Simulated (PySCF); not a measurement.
# Static response to an electric field

ZrF4(bpy), C10H8F4N2Zr (singlet state).
Structure used (PBE0-D3(BJ)/def2-SVP), in Å, numbered top down from 1:
```
atom  x, y, z in Å
Zr1   -1.813   -1.859   -0.007
F2    -1.495   -1.544    1.893
F3    -1.511   -1.547   -1.910
N4     0.531   -1.360   -0.014
C5     1.410   -2.360   -0.019
C6     2.784   -2.137   -0.013
C7     3.236   -0.822   -0.001
C8     2.311    0.216    0.004
C9     0.948   -0.086   -0.002
C10   -0.114    0.949    0.002
C11    0.155    2.319    0.015
C12   -0.908    3.218    0.017
C13   -2.211    2.732    0.007
C14   -2.399    1.353   -0.004
N15   -1.378    0.499   -0.007
H16    0.983   -3.368   -0.028
H17    3.475   -2.981   -0.017
H18    4.306   -0.602    0.004
H19    2.653    1.251    0.013
H20    1.180    2.687    0.023
H21   -0.714    4.293    0.028
H22   -3.072    3.402    0.008
H23   -3.396    0.901   -0.011
F24   -3.705   -1.447   -0.002
F25   -1.364   -3.742   -0.009
```

Level: CAM-B3LYP/def2-SVPD (PySCF), static field, nuclei fixed, core orbitals frozen in the response. The polarisability tensor in these axes (au):

```
x   197.15 -24.73   0.12
y   -24.73 195.92   0.64
z     0.12   0.64  98.24
```

Question: Give the principal values, the mean and the anisotropy Δα = √{½[(α1 − α2)² + (α2 − α3)² + (α1 − α3)²]}.

Answer: Principal values 98.23, 171.80 and 221.27 au; mean 163.77 au = 24.27 Å³ = 27.00 × 10⁻⁴⁰ C²·m²/J; Δα = 107.23 au (65 % of the mean).

Question: What is the dipole moment, and where does it point?

Answer: (7.18, 7.37, 0.03) D, 10.29 D in size, pointing from the negative to the positive side. Measured along this direction, the outermost atoms are F25 and F24 at the negative end and H20 and H19 at the positive end.

Question: What would n − 1 = 2πNα be for an ideal gas of these molecules at 273.15 K and 1 atm, electronic part alone?

Answer: N = p/kT = 2.6868 × 10¹⁹ cm⁻³, so n − 1 = 2π × N × 24.27 × 10⁻²⁴ cm³ = 4097 × 10⁻⁶ at long wavelengths.

Question: Find the Langevin capture rate constant for NH4+ (18.034 u) meeting this molecule (321.967 u), k = 2.342 × 10⁻⁹ cm³/s × √(α in Å³ / reduced mass in u).

Answer: The reduced mass is 17.08 u, so k = 2.79 × 10⁻⁹ cm³/s. The formula leaves out the permanent dipole, which adds to the capture rate.

Question: Rayleigh depolarisation ratio (linearly polarised light, static tensor)?

Answer: ρ = 3Δα²/(45ᾱ² + 4Δα²) = 34496.0/(1206891 + 45994.7) = 0.0275.

Question: Molar refractivity from α?

Answer: Lorentz–Lorenz: R = (4π/3)N_A α = 2.5225 cm³/(mol·Å³) × 24.27 Å³ = 61.2 cm³/mol, in the limit of long wavelengths.

Question: Orientational against electronic polarisability at 298 K (dilute gas, rigid molecules)?

Answer: In Gaussian units μ²/3kT = 857.85 Å³ against 24.27 Å³, a ratio of 35.35; the Debye molar polarisation (4π/3)N_A(α + μ²/3kT) is 2225.2 cm³/mol, leaving out the vibrational part.

Geometry: PBE0-D3(BJ)/def2-SVP; no solvent, vibrations or thermal averaging. Atoms past krypton carry effective core potentials; spin–orbit coupling is left out.

The TDDFT CAM-B3LYP/def2-SVPD run behind this (25 atoms in its input) took 5.2 min on 2 threads of Intel Xeon 6975P-C, with a peak memory of 4.3 GiB. The host was shared with other jobs.
